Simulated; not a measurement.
An input meant for PdS₃⁻ (charge -1, doublet; atoms displaced at random, 0.08 Å in each coordinate).

```yaml
crystal:
  periodic: [false, false, false]
  atoms:
    - {symbol: Pd, position_ang: [-0.571365, -0.323376, 0.127113]}
    - {symbol: S, position_ang: [1.564459, 0.706952, 0.964035]}
    - {symbol: S, position_ang: [1.365315, 0.819302, -1.131263]}
    - {symbol: S, position_ang: [-2.294709, -1.205624, 0.039769]}
basis:
  gaussian: {orbitals: def2-TZVPD}
total_charge: -1
magnetization: {spin_polarized: true, initial_magnetization: 1}
hamiltonian: {xc: {name: HF}}
correlation: {method: mp2, frozen_orbitals: {Pd: 9}}
scf: {omitted_lower_state_checks: [starts]}
```

```sh
$ dft run in.yaml --threads 4 --pin off --events-out ev --progress --plain --max-ram 3916MiB
```

It prints (some lines left out):

```
Functional definition: HF
Error: "frozen_orbitals" has no count for S
```

In this input frozen orbitals are typed for one element alone, and the program wants a count for each (the count typed has to fit that element's core, too). The program refused the input.

The run behind this (4 atoms in its input) lasted 0.05 s of wall time on 4 threads of Arm Neoverse V1. The host was shared with other jobs. The program was a development build.
